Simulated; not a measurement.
All-electron atom: Gd52+ in [He] 2p6 3s2 4f2 (not the ground configuration). Method: Dirac Kohn-Sham, PBEsol, spin-unpolarised, spherical densities, finite nucleus; open shells are shared between the two j in proportion to 2j + 1; Fermi nuclear charge, rms radius 5.1569 fm; computed with a radial shooting solver on a logarithmic mesh with Libxc functionals.

Radial electron density D(r) = 4 pi r^2 rho(r):

```
   r/bohr * D(r) (the largest magnitude, 80.6, reaches the edge; | marks zero)
 0.001952 |      *
   0.0022 |        *
 0.002461 |         *
 0.002753 |           *
 0.003079 |             *
 0.003472 |                *
 0.003883 |                  *
 0.004343 |                     *
 0.004897 |                         *
 0.005477 |                            *
 0.006127 |                                *
 0.006853 |                                    *
 0.007726 |                                        *
 0.008642 |                                           *
 0.009666 |                                              *
   0.0109 |                                                  *
  0.01219 |                                                    *
  0.01363 |                                                     *
  0.01525 |                                                      *
   0.0172 |                                                      *
  0.01923 |                                                     *
  0.02151 |                                                   *
  0.02426 |                                                 *
  0.02713 |                                                *
  0.03035 |                                               *
  0.03394 |                                              *
  0.03827 |                                               *
   0.0428 |                                                *
  0.04788 |                                                  *
  0.05398 |                                                    *
  0.06038 |                                                    *
  0.06753 |                                                   *
  0.07554 |                                               *
  0.08517 |                                         *
  0.09526 |                                 *
   0.1066 |                         *
   0.1201 |                  *
   0.1344 |              *
   0.1503 |           *
   0.1681 |           *
   0.1895 |           *
    0.212 |            *
   0.2371 |           *
   0.2674 |          *
   0.2991 |        *
   0.3345 |      *
   0.3741 |    *
   0.4218 |  *
   0.4718 | *
   0.5278 |*
    0.595 *
   0.6656 *
   0.7444 *
   0.8327 *
   0.9388 *
     1.05 *
```

D(r) has 3 maxima, at r = 0.0157, 0.0589, 0.209 bohr, and minima at 0.0334, 0.164 bohr, inside which lie 2.12, 8.32 electrons.

The run behind this took 0.04 s of wall time on one thread (processor not recorded).
